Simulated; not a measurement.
Species: Pr II. Configuration: [Xe] 5d3 6s1 (not the ground configuration). Calculated with a radial shooting solver on a logarithmic mesh with Libxc functionals: scalar-relativistic Kohn-Sham, SCAN, spin-polarised, spherical densities, finite nucleus; open shells are filled with parallel spins first (spin-orbit coupling, left out, can overturn this in heavy ions); meta-GGA in the generalised Kohn-Sham scheme; Fermi nuclear charge, rms radius 4.8919 fm.

Unscreened Slater integrals over Kohn-Sham orbitals (hartree). They are taken over the spin-up orbitals.

integral,value
"F0(6s,6s)",0.25160
"F0(6s,5d)",0.29003
"G2(6s,5d)",0.077359
"F0(6s,5p)",0.30864
"G1(6s,5p)",0.024740
"F0(6s,5s)",0.31336
"G0(6s,5s)",0.014351
"F0(5d,5d)",0.38520
"F2(5d,5d)",0.19969
"F4(5d,5d)",0.13200
"F0(5d,5p)",0.44470
"F2(5d,5p)",0.21532
"G1(5d,5p)",0.25214
"G3(5d,5p)",0.15603
"F0(5d,5s)",0.46031
"G2(5d,5s)",0.16302
"F0(5p,5p)",0.55029
"F2(5p,5p)",0.29753
"F0(5p,5s)",0.58388
"G1(5p,5s)",0.39381
"F0(5s,5s)",0.62636

Derived for the open shells (J is the average intra-shell exchange parameter used in DFT+U). 5d: Racah B = F2/49 - 5 F4/441 = 0.002579 hartree, C = 35 F4/441 = 0.01048 hartree, C/B = 4.06, F4/F2 = 0.661, J = (F2 + F4)/14 = 0.02369 hartree.

The run behind this needed 0.41 s of wall time on one thread (processor not recorded).
